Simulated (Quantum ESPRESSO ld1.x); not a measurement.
ld1.x (Quantum ESPRESSO 7.5) input

```
 &input
    atom='Pa',
    iswitch=1,
    rel=1,
    lsd=1,
    dft='SLA-VWN',
    config='[Rn] 5f2 7s0 6d0',
    verbosity='high',
    prefix='ld1',
    max_out_wfc=37,
    file_charge='ld1.rho',
 /
```

Standard output:

```
     Program LD1 v.7.5 starts

     --------------------------- All-electron run ----------------------------

     scalar relativistic calculation

     atomic number is 91.00
     dft =SLA-VWN   lsd =1 sic =0 latt =0  beta=0.20 tr2=1.0E-14
     Exchange-correlation= SLA-VWN
                           (   1   2   0   0   0   0   0)
     mesh =2141 r(mesh) = 100.39782 a.u. xmin = -8.00 dx = 0.00800
     1 Ry =  13.60569312 eV, c = 137.03599908

     n l     nl                  e(Ry)          e(Ha)          e(eV)
     1 0     1S 1( 1.00)   -8304.825572684   -4152.412786342-112992.9081819
     2 0     2S 1( 1.00)   -1547.712199673    -773.856099836 -21057.6972315
     2 1     2P 1( 3.00)   -1290.573047535    -645.286523767 -17559.1408376
     3 0     3S 1( 1.00)    -390.455680514    -195.227840257  -5312.4201672
     3 1     3P 1( 3.00)    -318.919387241    -159.459693621  -4339.1193138
     4 0     4S 1( 1.00)     -99.906856245     -49.953428123  -1359.3020270
     4 1     4P 1( 3.00)     -76.536440736     -38.268220368  -1041.3313254
     3 2     3D 1( 5.00)    -255.914946346    -127.957473173  -3481.9002256
     5 0     5S 1( 1.00)     -23.325468075     -11.662734038   -317.3591606
     5 1     5P 1( 3.00)     -16.138502972      -8.069251486   -219.5755189
     4 2     4D 1( 5.00)     -52.713850319     -26.356925159   -717.2084708
     6 0     6S 1( 1.00)      -5.049056689      -2.524528345    -68.6959159
     5 2     5D 1( 5.00)      -8.521471159      -4.260735579   -115.9405215
     4 3     4F 1( 7.00)     -27.314475960     -13.657237980   -371.6323777
     6 1     6P 1( 3.00)      -3.298120266      -1.649060133    -44.8732122
     5 3     5F 1( 2.00)      -1.835056054      -0.917528027    -24.9672095
     7 0     7S 1( 0.00)      -1.592363289      -0.796181645    -21.6652063
     6 2     6D 1( 0.00)      -1.641115452      -0.820557726    -22.3285132
     1 0     1S 2( 1.00)   -8304.825673315   -4152.412836657-112992.9095511
     2 0     2S 2( 1.00)   -1547.711747642    -773.855873821 -21057.6910813
     2 1     2P 2( 3.00)   -1290.572662972    -645.286331486 -17559.1356053
     3 0     3S 2( 1.00)    -390.444282521    -195.222141261  -5312.2650896
     3 1     3P 2( 3.00)    -318.907675653    -159.453837826  -4338.9599695
     4 0     4S 2( 1.00)     -99.898144939     -49.949072469  -1359.1835036
     4 1     4P 2( 3.00)     -76.528459250     -38.264229625  -1041.2227317
     3 2     3D 2( 5.00)    -255.905607738    -127.952803869  -3481.7731673
     5 0     5S 2( 1.00)     -23.284043257     -11.642021629   -316.7955472
     5 1     5P 2( 3.00)     -16.084217322      -8.042108661   -218.8369250
     4 2     4D 2( 5.00)     -52.705192562     -26.352596281   -717.0906760
     6 0     6S 2( 1.00)      -4.971177982      -2.485588991    -67.6363221
     5 2     5D 2( 5.00)      -8.452515924      -4.226257962   -115.0023378
     4 3     4F 2( 7.00)     -27.302177985     -13.651088992   -371.4650553
     6 1     6P 2( 3.00)      -3.234263731      -1.617131866    -44.0043998
     5 3     5F 2( 0.00)      -1.761109892      -0.880554946    -23.9611207
     7 0     7S 2( 0.00)      -1.568511154      -0.784255577    -21.3406814
     6 2     6D 2( 0.00)      -1.603261068      -0.801630534    -21.8134781

     final scf error:  7.4E-15 reached in  25 iterations

     Etot =  -54381.910966 Ry,  -27190.955483 Ha, -739903.592045 eV
     Total magnetization:    2.00 Bohr mag.

     Ekin =   63731.564016 Ry,   31865.782008 Ha,  867112.102247 eV
     Encl = -137360.681809 Ry,  -68680.340905 Ha,-1868887.283863 eV
     Eh   =   20144.384215 Ry,   10072.192108 Ha,  274078.309783 eV
     Exc  =    -897.177388 Ry,    -448.588694 Ha,  -12206.720213 eV

     normalization and overlap integrals

     s(1S/1S) =  1.000000  <r> =   0.0139  <r2> =    0.0003  r(max) =   0.0083
     s(1S/2S) = -0.052713
     s(1S/3S) = -0.023052
     s(1S/4S) = -0.011694
     s(1S/5S) = -0.005840
     s(1S/6S) = -0.002624
     s(1S/7S) = -0.001185
     s(2S/2S) =  1.000000  <r> =   0.0582  <r2> =    0.0040  r(max) =   0.0491
     s(2S/3S) = -0.015157
     s(2S/4S) = -0.007310
     s(2S/5S) = -0.003608
     s(2S/6S) = -0.001616
     s(2S/7S) = -0.000730
     s(2P/2P) =  1.000000  <r> =   0.0541  <r2> =    0.0036  r(max) =   0.0418
     s(2P/3P) = -0.011454
     s(2P/4P) = -0.005263
     s(2P/5P) = -0.002481
     s(2P/6P) = -0.001013
     s(3S/3S) =  1.000000  <r> =   0.1503  <r2> =    0.0259  r(max) =   0.1388
     s(3S/4S) = -0.005424
     s(3S/5S) = -0.002572
     s(3S/6S) = -0.001143
     s(3S/7S) = -0.000515
     s(3P/3P) =  1.000000  <r> =   0.1543  <r2> =    0.0276  r(max) =   0.1410
     s(3P/4P) = -0.004459
     s(3P/5P) = -0.002020
     s(3P/6P) = -0.000818
     s(4S/4S) =  1.000000  <r> =   0.3260  <r2> =    0.1199  r(max) =   0.3089
     s(4S/5S) = -0.001877
     s(4S/6S) = -0.000812
     s(4S/7S) = -0.000365
     s(4P/4P) =  1.000000  <r> =   0.3509  <r2> =    0.1398  r(max) =   0.3293
     s(4P/5P) = -0.001506
     s(4P/6P) = -0.000596
     s(3D/3D) =  1.000000  <r> =   0.1403  <r2> =    0.0230  r(max) =   0.1155
     s(3D/4D) = -0.003279
     s(3D/5D) = -0.001306
     s(3D/6D) = -0.000424
     s(5S/5S) =  1.000000  <r> =   0.6817  <r2> =    0.5193  r(max) =   0.6448
     s(5S/6S) = -0.000534
     s(5S/7S) = -0.000236
     s(5P/5P) =  1.000000  <r> =   0.7683  <r2> =    0.6625  r(max) =   0.7154
     s(5P/6P) = -0.000383
     s(4D/4D) =  1.000000  <r> =   0.3644  <r2> =    0.1528  r(max) =   0.3346
     s(4D/5D) = -0.001086
     s(4D/6D) = -0.000346
     s(6S/6S) =  1.000000  <r> =   1.4983  <r2> =    2.5031  r(max) =   1.3787
     s(6S/7S) = -0.000131
     s(5D/5D) =  1.000000  <r> =   0.9076  <r2> =    0.9357  r(max) =   0.8131
     s(5D/6D) = -0.000212
     s(4F/4F) =  1.000000  <r> =   0.3623  <r2> =    0.1540  r(max) =   0.2897
     s(4F/5F) = -0.000507
     s(6P/6P) =  1.000000  <r> =   1.8191  <r2> =    3.7026  r(max) =   1.6440
     s(5F/5F) =  1.000000  <r> =   1.4786  <r2> =    2.6458  r(max) =   1.1109
     s(7S/7S) =  1.000000  <r> =   3.2844  <r2> =   11.9599  r(max) =   3.0684
     s(6D/6D) =  1.000000  <r> =   2.5707  <r2> =    7.4466  r(max) =   2.2460
     s(1S/1S) =  1.000000  <r> =   0.0139  <r2> =    0.0003  r(max) =   0.0083
     s(1S/2S) = -0.052713
     s(1S/3S) = -0.023052
     s(1S/4S) = -0.011693
     s(1S/5S) = -0.005847
     s(1S/6S) = -0.002615
     s(1S/7S) = -0.001173
     s(2S/2S) =  1.000000  <r> =   0.0582  <r2> =    0.0040  r(max) =   0.0491
     s(2S/3S) = -0.015157
     s(2S/4S) = -0.007309
     s(2S/5S) = -0.003612
     s(2S/6S) = -0.001611
     s(2S/7S) = -0.000722
     s(2P/2P) =  1.000000  <r> =   0.0541  <r2> =    0.0036  r(max) =   0.0418
     s(2P/3P) = -0.011454
     s(2P/4P) = -0.005263
     s(2P/5P) = -0.002485
     s(2P/6P) = -0.001004
     s(3S/3S) =  1.000000  <r> =   0.1503  <r2> =    0.0259  r(max) =   0.1388
     s(3S/4S) = -0.005424
     s(3S/5S) = -0.002575
     s(3S/6S) = -0.001139
     s(3S/7S) = -0.000510
     s(3P/3P) =  1.000000  <r> =   0.1543  <r2> =    0.0276  r(max) =   0.1410
     s(3P/4P) = -0.004459
     s(3P/5P) = -0.002023
     s(3P/6P) = -0.000812
     s(4S/4S) =  1.000000  <r> =   0.3260  <r2> =    0.1199  r(max) =   0.3089
     s(4S/5S) = -0.001879
     s(4S/6S) = -0.000809
     s(4S/7S) = -0.000361
     s(4P/4P) =  1.000000  <r> =   0.3509  <r2> =    0.1398  r(max) =   0.3293
     s(4P/5P) = -0.001508
     s(4P/6P) = -0.000591
     s(3D/3D) =  1.000000  <r> =   0.1403  <r2> =    0.0230  r(max) =   0.1155
     s(3D/4D) = -0.003279
     s(3D/5D) = -0.001309
     s(3D/6D) = -0.000416
     s(5S/5S) =  1.000000  <r> =   0.6811  <r2> =    0.5185  r(max) =   0.6448
     s(5S/6S) = -0.000532
     s(5S/7S) = -0.000234
     s(5P/5P) =  1.000000  <r> =   0.7675  <r2> =    0.6610  r(max) =   0.7154
     s(5P/6P) = -0.000380
     s(4D/4D) =  1.000000  <r> =   0.3644  <r2> =    0.1528  r(max) =   0.3346
     s(4D/5D) = -0.001088
     s(4D/6D) = -0.000340
     s(6S/6S) =  1.000000  <r> =   1.5019  <r2> =    2.5162  r(max) =   1.3787
     s(6S/7S) = -0.000129
     s(5D/5D) =  1.000000  <r> =   0.9063  <r2> =    0.9333  r(max) =   0.8131
     s(5D/6D) = -0.000209
     s(4F/4F) =  1.000000  <r> =   0.3623  <r2> =    0.1539  r(max) =   0.2897
     s(4F/5F) = -0.000505
     s(6P/6P) =  1.000000  <r> =   1.8285  <r2> =    3.7425  r(max) =   1.6440
     s(5F/5F) =  1.000000  <r> =   1.4937  <r2> =    2.7116  r(max) =   1.1109
     s(7S/7S) =  1.000000  <r> =   3.3105  <r2> =   12.1526  r(max) =   3.0930
     s(6D/6D) =  1.000000  <r> =   2.5996  <r2> =    7.6179  r(max) =   2.2640

     ------------------------ End of All-electron run ------------------------
```

Run on one thread of a shared host, so times are rough (Intel(R) Xeon(R) Processor @ 2.60GHz): 0.95 s of CPU time, 1.1 s wall, 25 iterations on 2141 mesh points.
